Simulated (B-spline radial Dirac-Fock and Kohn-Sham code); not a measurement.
**Compton profile of Db⁷⁸⁺**

System: Db⁷⁸⁺ in the configuration [Ar] 3d9 (predicted ground configuration).

The computed values come from a radial B-spline solver: the impulse approximation on configuration-average Dirac-Fock orbitals. pz is in atomic units of momentum; subshell profiles are per electron, for a selection of subshells; open shells are spread over both j values by their weights.

```tsv
pz	J total	J 1s1/2	J 2s1/2	J 3p3/2	J 3d5/2
0	0.5751	0.00591	0.0215	0.0306	0.0204
1.2	0.5736	0.00591	0.0214	0.0305	0.0204
1.7	0.5721	0.00591	0.0214	0.0305	0.0204
2.5	0.5685	0.00591	0.0212	0.0305	0.0204
3.5	0.5622	0.00590	0.0210	0.0304	0.0204
5	0.5485	0.00589	0.0205	0.0299	0.0204
7.1	0.5211	0.00586	0.0195	0.0282	0.0203
10	0.4690	0.00581	0.0177	0.0238	0.0199
15	0.3586	0.00568	0.0139	0.0133	0.0173
21	0.2384	0.00546	0.00938	0.00447	0.0119
30	0.1278	0.00504	0.00431	0.00154	0.00488
42	0.06131	0.00438	0.00130	0.00138	0.00118
60	0.02496	0.00335	0.000506	0.000616	0.000148
86	0.009787	0.00213	0.000467	0.000136	1.15e-05
```

J(0) = 0.5751. The 3p3/2 subshell gives the largest part, 21 %.

Mean momentum ⟨p⟩ by subshell (a.u.): 1s1/2 148, 2s1/2 52.5, 2p1/2 67.2, 2p3/2 48.6, 3s1/2 25.9, 3p1/2 30.6, 3p3/2 25.3, 3d3/2 30.1, 3d5/2 28.7.
